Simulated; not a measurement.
Species: In IV. Configuration: [Kr] 4d9 5p1 (not the ground configuration).

All-electron calculation, Dirac Kohn-Sham, PBE, spin-unpolarised, spherical densities, finite nucleus; open shells fill j = l - 1/2 first; Fermi nuclear charge, rms radius 4.6156 fm. Program: a radial shooting solver on a logarithmic mesh with Libxc functionals.

Energy parts (hartree):
total: -5880.24027
kinetic: 6178.66528
electron-nucleus: -14208.08096
Hartree: 2307.92336
exchange-correlation: -158.74795

Orbitals (lengths in bohr, moments of r in powers of bohr; <r^-3> diverges for s and p1/2; r(max) is where P^2 peaks):
orbital,occ.,eigenvalue (hartree),<r^-3>,<r^2>,r(max)
1s1/2,2,-1020.636,-,0.001195,0.01922
2s1/2,2,-153.9588,-,0.01941,0.1087
2p1/2,2,-143.6706,-,0.01446,0.08384
2p3/2,4,-135.9212,4019,0.01577,0.08827
3s1/2,2,-30.33467,-,0.1389,0.3157
3p1/2,2,-26.18277,-,0.1339,0.3021
3p3/2,4,-24.78258,739.6,0.1426,0.3122
3d3/2,4,-17.44055,115.4,0.1235,0.2565
3d5/2,6,-17.15364,108.0,0.1260,0.2594
4s1/2,2,-5.74396,-,0.8061,0.7691
4p1/2,2,-4.38070,-,0.9124,0.7977
4p3/2,4,-4.13227,131.3,0.9721,0.8221
4d3/2,4,-2.00039,14.19,1.455,0.9145
4d5/2,5,-1.96596,13.16,1.488,0.9238
5p1/2,1,-1.00983,-,6.895,2.201
5p3/2,0,-0.97973,16.02,7.275,2.267

The highest occupied level is 5p1/2 at -27.479 eV. Summed over all electrons, <r^2> = 29.98 bohr^2, which gives a Langevin (diamagnetic) susceptibility term of -23.7 x 10^-6 cm^3/mol. The density falls to 0.001 e/bohr^3 at r = 3.62 bohr. The electron density at the nucleus is 1.747e+05 e/bohr^3.

Run time: the run behind this took 0.11 s of wall time on one thread (processor not recorded).
